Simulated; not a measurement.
Problem. Successive ionisation energies (eV) of one element, from differences of total energies of ions in their ground configurations, starting at charge 0: 9.398, 17.118, 25.474, 34.243, 59.519, 70.844, 111.09. All-electron calculation, scalar-relativistic Kohn-Sham, r2SCAN, spin-unpolarised, spherical densities, finite nucleus; meta-GGA in the generalised Kohn-Sham scheme; Fermi nuclear charge, rms radius 5.5628 fm. Program: a radial shooting solver on a logarithmic mesh with Libxc functionals. Which element is it?

Solution. Polonium (Z = 84). The first species listed is Po in [Hg] 6p4, the last Po6+ in [Xe] 4f14 5d10.

Timing: 8 timed runs behind this needed 0.13 to 3.4 s of wall time each (median 0.15 s), on one thread (processor not recorded).
